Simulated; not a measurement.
Question: Numerical settings for the bohrium ion Bh10+, [Rn] 5f11. Calculated with a radial shooting solver on a logarithmic mesh with Libxc functionals: scalar-relativistic Kohn-Sham, PBEsol, spin-polarised, spherical densities, finite nucleus; open shells are filled with parallel spins first (spin-orbit coupling, left out, can overturn this in heavy ions); Fermi nuclear charge, rms radius 5.97 fm (estimated from 0.836 A^(1/3) + 0.57 fm). The defaults (mesh step 0.008 in ln r, mesh end at 40 bohr or more with all orbitals vanishing there, Anderson mixing 0.5 over 9 steps, residual threshold near 1e-9 with the energy settled to 1e-9 hartree or 1e-11 of itself, here a cap of 53 iterations) give E = -41443.079 hartree and 6p at -185.98 eV in 14 iterations. Times are rough (one thread of a shared host). One setting is changed at a time: mesh step in ln r 0.02; mesh step in ln r 0.05; mesh step in ln r 0.12; mesh end (bohr) 3; mesh end (bohr) 20; residual threshold 0.001; residual threshold 0.1; mixing 1; linear mixing, mixing 0.2; linear mixing, mixing 1; mixing history 3; iteration cap 8. Which runs fail to converge, and which converge to a wrong energy?

Answer: Not converged within the cap: mesh step in ln r 0.12; linear mixing, mixing 0.2; linear mixing, mixing 1; iteration cap 8. Settings that end as converged yet miss the energy by more than 1 mhartree: mesh end (bohr) 3 (+0.0132 hartree).

Time and hardware: 13 timed runs behind this (4 unconverged or failed) lasted 0.01 to 5.8 s of wall time each (median 0.37 s), on one thread of Arm Neoverse N1. The machines were shared with other jobs, which can slow a run.
